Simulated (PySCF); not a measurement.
**Substituent chemical shifts**

Parent skeleton `[CH3:1][S:2][SiH2:3][SiH2:4][SiH3:5]`; one hydrogen on atom 1 is replaced by X. Hydrogens on one atom are averaged.

- structure optimised with GFN2-xTB
- shielding tensors at PBE0/pcSseg-1 (GIAO)
- run in PySCF 2.14.0 with density-fitted response routines
- gas phase, non-relativistic Hamiltonian, single conformer, one averaged value for each set of equivalent atoms

Scale: 13C (σ = 186.93 ppm), 29Si (σ = 349.16 ppm), 1H (σ = 31.72 ppm) against TMS; CS2 for 33S (σ = 503.73 ppm) (reference shieldings calculated alike).

Parent (X = H): C1 15.6, S2 -215.2, Si3 -46.4, Si4 -137.5, Si5 -116.4, H(C1) 2.03, H(Si3) 4.78, H(Si4) 3.38, H(Si5) 3.56 ppm. Effects are Δδ = δ(X) − δ(H), positive for deshielding.

(1) Order these by the shift of S2, most shielded first.
A. X = CN
B. X = SCH3
C. X = iPr
D. X = CH=NH

(2) Order these by the shift of Si4, most shielded first.
A. X = CN
B. X = iPr
C. X = CH=NH

Results:

(1) D (+7.2 ppm), C (+33.6 ppm), B (+58.4 ppm), A (+79.8 ppm).

(2) C (+2.6 ppm), B (+5.4 ppm), A (+7.0 ppm).

Timing: 5 timed runs behind this (PBE0/pcSseg-1 NMR shielding; inputs of 15 to 24 atoms) took 35 s to 1.7 min of wall time each (median 66 s), on one thread of Arm Neoverse N1. The hosts were shared with other jobs, which can slow a run.
